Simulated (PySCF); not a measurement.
Nuclear repulsion and electron count by hand

System: CuF (SMILES [F][Cu]), singlet, geometry from GFN2-xTB (such geometries of metal compounds can be far from the true shape). Level: HF/def2-TZVP (PySCF). Sums are taken with unrounded values, so a last digit can differ.

Coordinates (Å):

```
atom        x        y         z
----  -------  -------  --------
Cu1   0.00000  0.00000  -0.40616
F2    0.00000  0.00000   1.30873
```

**Question.** Work out the nuclear repulsion energy and the numbers of alpha and beta electrons.

**Answer.** In atomic units each pair adds Z_i Z_j / r_ij, with r in bohr (1 bohr = 0.529177 Å).
| pair | r (Å) | r (bohr) | Z_i Z_j | term (Eh) |
|---|---|---|---|---|
| Cu1-F2 | 1.7149 | 3.2407 | 261 | 80.5389 |
The sum is 80.5389 Eh; PySCF gives 80.5389 Eh. The atomic numbers add up to 38, so at charge +0 there are 38 electrons; multiplicity 1 means 0 unpaired, so 19 alpha and 19 beta.
